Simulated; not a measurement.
Cl VII, 11 electrons, occupied as [Ne] 3s1 (the NIST ground configuration).

Calculated with a radial shooting solver on a logarithmic mesh with Libxc functionals: scalar-relativistic Kohn-Sham, revPBE, spin-polarised, spherical densities, finite nucleus; open shells are filled with parallel spins first; Fermi nuclear charge, rms radius 3.3654 fm.

Energy parts (hartree):
| part | energy |
|---|---|
| total | -450.75487 |
| kinetic | 452.99521 |
| electron-nucleus | -1029.49691 |
| Hartree | 151.15707 |
| exchange-correlation | -25.41025 |

Orbitals (lengths in bohr, moments of r in powers of bohr; r(90%) holds 90 % of the orbital's charge):
orbital  occ.  eigenvalue (hartree)  r(90%)
1s up       1             -105.2818   0.162
1s down     1             -105.2696   0.162
2s up       1             -13.22966   0.688
2s down     1             -13.21016   0.687
2p up       3             -11.00154   0.666
2p down     3             -10.98290   0.664
3s up       1              -3.94078    1.85
3s down     0              -3.81215    1.84

The highest occupied level is 3s up at -107.23 eV. Summed over all electrons, <r^2> = 3.510 bohr^2, which gives a Langevin (diamagnetic) susceptibility term of -2.78 x 10^-6 cm^3/mol.

Cost: the run behind this took 0.09 s of wall time on one thread (processor not recorded).
